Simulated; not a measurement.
Fr14+, 73 electrons, occupied as [Xe] 4f14 5d5. All-electron calculation, scalar-relativistic Kohn-Sham, LDA (Slater exchange, Perdew-Wang correlation), spin-unpolarised, spherical densities, point nucleus. Program: a radial shooting solver on a logarithmic mesh with Libxc functionals.

Unscreened Slater integrals over Kohn-Sham orbitals (cm^-1). Empty in this configuration: 6s.

| integral | value |
|---|---|
| F0(5d,5d) | 213090 |
| F2(5d,5d) | 114220 |
| F4(5d,5d) | 78446 |
| F0(5d,5p) | 226200 |
| F2(5d,5p) | 119600 |
| G1(5d,5p) | 149230 |
| G3(5d,5p) | 94704 |
| F0(5d,5s) | 234970 |
| G2(5d,5s) | 106280 |
| F0(5d,4f) | 267400 |
| F2(5d,4f) | 75407 |
| F4(5d,4f) | 37345 |
| G1(5d,4f) | 22533 |
| G3(5d,4f) | 23426 |
| G5(5d,4f) | 19490 |
| F0(5d,6s) | 164560 |
| G2(5d,6s) | 29822 |
| F0(5p,5p) | 243090 |
| F2(5p,5p) | 131830 |
| F0(5p,5s) | 254890 |
| G1(5p,5s) | 170790 |
| F0(5p,4f) | 297890 |
| F2(5p,4f) | 95109 |
| G2(5p,4f) | 31119 |
| G4(5p,4f) | 28165 |
| F0(5p,6s) | 169500 |
| G1(5p,6s) | 17581 |
| F0(5s,5s) | 269470 |
| F0(5s,4f) | 323970 |
| G3(5s,4f) | 39441 |
| F0(5s,6s) | 172930 |
| G0(5s,6s) | 11218 |
| F0(4f,4f) | 506970 |
| F2(4f,4f) | 259200 |
| F4(4f,4f) | 166800 |
| F6(4f,4f) | 121270 |
| F0(4f,6s) | 187880 |
| G3(4f,6s) | 8715.3 |
| F0(6s,6s) | 143670 |

Derived for the open shells (J is the average intra-shell exchange parameter used in DFT+U). 5d: Racah B = F2/49 - 5 F4/441 = 1442 cm^-1, C = 35 F4/441 = 6226 cm^-1, C/B = 4.32, F4/F2 = 0.687, J = (F2 + F4)/14 = 13760 cm^-1.

Time and hardware: the run behind this needed 0.14 s of wall time on one thread (processor not recorded).
